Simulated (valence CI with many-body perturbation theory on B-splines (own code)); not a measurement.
# E1 line list for Ac75+

Computed by valence CI with perturbative core correlation (CI+MBPT): four valence electrons over a frozen Dirac-Fock core [Ne], radial functions for each j: 11 s, 11 p, 10 d, 8 f, 5 g, 2 h, with the one-electron correlation potential Σ1, the two-electron term Σ2, the three-electron term Σ3, Breit, model QED; selected CI, second order for the rest, scaled by the run's own slope (own B-spline code, finite nucleus).

No measured spectrum was set against this ion. As an estimate, large intervals hold to a few tenths of a per cent, small ones and those within an open d or f shell to about a per cent. Among the levels kept, up to 590 cm⁻¹ of a level comes from second order outside the variational space, and about a tenth of that is noise between levels of different J, which matters for small intervals.

Lines 1 to 50 of 552 in falling wavelength, among levels below 3556.8 eV, chosen from the strongest by gf and those to the six lowest levels. Wavelengths and rates use the calculated energies. Electric multipoles are in the length gauge, E1 and E2 with the static RPA response of the core. Weak lines are less certain than strong ones. Lines between different terms over intervals too small for the method are left out, as are lines whose strength nearly cancels. The highest levels of a list are the least certain.

Levels are named by their leading jj configuration (3d3/2^4 stands for four electrons in 3d with j = 3/2), which in mixed levels can hold well under half, so a name can repeat and another be missing. Letters in brackets count levels of one name in rising energy.

| λ vac (nm) | Upper | Lower | A (s⁻¹) | S (a.u.) |
| --- | --- | --- | --- | --- |
| 6.608 | (3s 3p1/2 3d3/2 3d5/2) J=5 | (3s^2 3d3/2 3d5/2) J=4 | 2.10e+10 | 3.29e-02 |
| 6.527 | (3p1/2 3p3/2^2 3d3/2) J=4 | (3s 3p3/2^2 3d3/2) J=3 [b] | 1.21e+10 | 1.50e-02 |
| 6.431 | (3s 3p1/2 3p3/2 3d3/2) J=4 | (3s^2 3p3/2 3d3/2) J=3 | 1.73e+10 | 2.04e-02 |
| 5.807 | (3p1/2^2 3d3/2 3d5/2) J=4 | (3s 3p1/2 3d3/2 3d5/2) J=3 [d] | 2.75e+10 | 2.39e-02 |
| 5.738 | (3s 3p1/2 3d3/2 3d5/2) J=3 [c] | (3s^2 3d3/2 3d5/2) J=2 | 1.88e+10 | 1.23e-02 |
| 5.705 | (3s 3p1/2 3d5/2^2) J=5 | (3s^2 3d5/2^2) J=4 | 4.65e+10 | 4.69e-02 |
| 5.668 | (3s 3p1/2 3p3/2 3d5/2) J=5 | (3s^2 3p3/2 3d5/2) J=4 | 3.53e+10 | 3.49e-02 |
| 5.639 | (3s 3p1/2^2 3p3/2) J=2 | (3s^2 3p1/2 3p3/2) J=2 | 2.18e+10 | 9.64e-03 |
| 5.621 | (3s 3p1/2 3p3/2^2) J=3 | (3s^2 3p3/2^2) J=2 | 2.61e+10 | 1.60e-02 |
| 5.595 | (3s 3p1/2 3d5/2^2) J=3 [a] | (3s^2 3d5/2^2) J=2 | 4.17e+10 | 2.52e-02 |
| 5.525 | (3s 3p1/2 3p3/2 3d5/2) J=4 [c] | (3s^2 3p3/2 3d5/2) J=3 | 2.39e+10 | 1.79e-02 |
| 5.492 | (3s 3p1/2 3d3/2 3d5/2) J=4 [c] | (3s^2 3d3/2 3d5/2) J=4 | 2.25e+10 | 1.66e-02 |
| 5.462 | (3p1/2^2 3p3/2 3d5/2) J=4 | (3s 3p1/2 3p3/2 3d5/2) J=3 [c] | 2.38e+10 | 1.73e-02 |
| 5.442 | (3p1/2^2 3d3/2 3d5/2) J=4 | (3s 3p1/2 3d3/2 3d5/2) J=4 [c] | 2.17e+10 | 1.55e-02 |
| 5.440 | (3s 3p1/2 3p3/2 3d5/2) J=3 [b] | (3s^2 3p3/2 3d5/2) J=2 | 3.21e+10 | 1.79e-02 |
| 5.429 | (3s 3p1/2^2 3d5/2) J=3 | (3s^2 3p1/2 3d5/2) J=3 | 2.97e+10 | 1.64e-02 |
| 5.391 | (3s 3p1/2 3p3/2 3d3/2) J=3 [c] | (3s^2 3p3/2 3d3/2) J=3 | 3.62e+10 | 1.96e-02 |
| 5.367 | (3s 3p1/2^2 3d5/2) J=3 | (3s^2 3p1/2 3d5/2) J=2 | 4.76e+10 | 2.54e-02 |
| 5.367 | (3s 3p1/2^2 3p3/2) J=2 | (3s^2 3p1/2 3p3/2) J=1 | 2.76e+10 | 1.05e-02 |
| 5.318 | (3p1/2^2 3p3/2 3d3/2) J=3 | (3s 3p1/2 3p3/2 3d3/2) J=3 [c] | 3.20e+10 | 1.66e-02 |
| 5.302 | (3s 3p1/2 3d5/2^2) J=2 [b] | (3s^2 3d5/2^2) J=2 | 4.58e+10 | 1.69e-02 |
| 5.234 | (3s 3p1/2^2 3d3/2) J=1 | (3s^2 3p1/2 3d3/2) J=2 | 5.98e+10 | 1.27e-02 |
| 5.232 | (3p1/2^2 3p3/2 3d5/2) J=3 | (3s 3p1/2 3p3/2 3d5/2) J=3 [d] | 2.61e+10 | 1.29e-02 |
| 5.231 | (3p1/2^2 3p3/2 3d5/2) J=3 | (3s 3p1/2 3p3/2 3d5/2) J=2 [c] | 3.87e+10 | 1.92e-02 |
| 5.223 | (3s 3p1/2 3d5/2^2) J=4 [b] | (3s^2 3d5/2^2) J=4 | 3.73e+10 | 2.36e-02 |
| 5.165 | (3s 3p1/2 3d3/2 3d5/2) J=3 [d] | (3s^2 3d3/2 3d5/2) J=4 | 3.85e+10 | 1.83e-02 |
| 5.157 | (3p1/2 3p3/2^2 3d3/2) J=3 [a] | (3s 3p3/2^2 3d3/2) J=2 [b] | 2.52e+10 | 1.19e-02 |
| 5.152 | (3p1/2^2 3d5/2^2) J=4 | (3s 3p1/2 3d5/2^2) J=3 [b] | 7.46e+10 | 4.53e-02 |
| 5.143 | (3s 3p1/2 3d5/2^2) J=3 [b] | (3s^2 3d5/2^2) J=4 | 4.79e+10 | 2.25e-02 |
| 5.143 | (3p1/2 3p3/2^2 3d3/2) J=4 | (3s 3p3/2^2 3d3/2) J=4 | 3.02e+10 | 1.83e-02 |
| 5.074 | (3s 3p1/2 3p3/2 3d5/2) J=3 [d] | (3s^2 3p3/2 3d5/2) J=3 | 3.82e+10 | 1.72e-02 |
| 5.074 | (3p1/2^2 3d5/2^2) J=4 | (3s 3p1/2 3d5/2^2) J=4 [b] | 6.18e+10 | 3.58e-02 |
| 5.054 | (3p1/2 3p3/2^2 3d3/2) J=3 [a] | (3s 3p3/2^2 3d3/2) J=3 [a] | 3.45e+10 | 1.54e-02 |
| 5.032 | (3s 3p1/2^2 3d5/2) J=2 | (3s^2 3p1/2 3d5/2) J=3 | 6.67e+10 | 2.10e-02 |
| 5.030 | (3p1/2^2 3d5/2^2) J=2 | (3s 3p1/2 3d5/2^2) J=1 [a] | 5.20e+10 | 1.63e-02 |
| 5.027 | (3s 3p1/2^2 3d3/2) J=2 | (3s^2 3p1/2 3d3/2) J=2 | 4.80e+10 | 1.51e-02 |
| 5.002 | (3p1/2^2 3d3/2 3d5/2) J=3 | (3s 3p1/2 3d3/2 3d5/2) J=3 [b] | 6.44e+10 | 2.78e-02 |
| 4.997 | (3p1/2^2 3d5/2^2) J=2 | (3s 3p1/2 3d5/2^2) J=2 [b] | 8.40e+10 | 2.59e-02 |
| 4.983 | (3p1/2^2 3d3/2^2) J=2 | (3s 3p1/2 3d3/2^2) J=3 | 4.39e+10 | 1.34e-02 |
| 4.969 | (3s 3p1/2 3p3/2^2) J=2 [b] | (3s^2 3p3/2^2) J=2 | 4.35e+10 | 1.32e-02 |
| 4.940 | (3s 3p1/2^2 3p3/2) J=1 | (3s^2 3p1/2 3p3/2) J=2 | 6.91e+10 | 1.23e-02 |
| 4.904 | (3s 3p1/2^2 3d3/2) J=1 | (3s 3p1/2^2 3p3/2) J=1 | 2.48e+10 | 4.33e-03 |
| 4.899 | (3p1/2^2 3d3/2 3d5/2) J=2 | (3s 3p1/2 3d3/2 3d5/2) J=2 [c] | 5.30e+10 | 1.54e-02 |
| 4.897 | (3p1/2^2 3p3/2 3d5/2) J=1 | (3s 3p1/2 3p3/2 3d5/2) J=1 [c] | 7.66e+10 | 1.33e-02 |
| 4.890 | (3p1/2 3p3/2^3) J=1 | (3s 3p3/2^3) J=2 | 8.31e+10 | 1.44e-02 |
| 4.884 | (3p1/2 3p3/2^2 3d3/2) J=2 [a] | (3s 3p3/2^2 3d3/2) J=2 [a] | 3.91e+10 | 1.12e-02 |
| 4.876 | (3p1/2^2 3d5/2^2) J=0 | (3s 3p1/2 3d5/2^2) J=1 [b] | 2.79e+11 | 1.60e-02 |
| 4.859 | (3s 3p1/2 3d3/2^2) J=2 [b] | (3s 3p1/2 3p3/2 3d3/2) J=2 [b] | 4.01e+10 | 1.13e-02 |
| 4.827 | (3p1/2^2 3p3/2 3d5/2) J=3 | (3s 3p1/2 3p3/2 3d5/2) J=4 [c] | 4.73e+10 | 1.84e-02 |
| 4.774 | (3s 3p1/2 3p3/2 3d5/2) J=3 [c] | (3s^2 3p3/2 3d5/2) J=4 | 5.41e+10 | 2.03e-02 |

The calculation behind this took 2.2 min of wall time on one thread of Intel Xeon Platinum 8488C (Sapphire Rapids). The host was shared with other jobs.
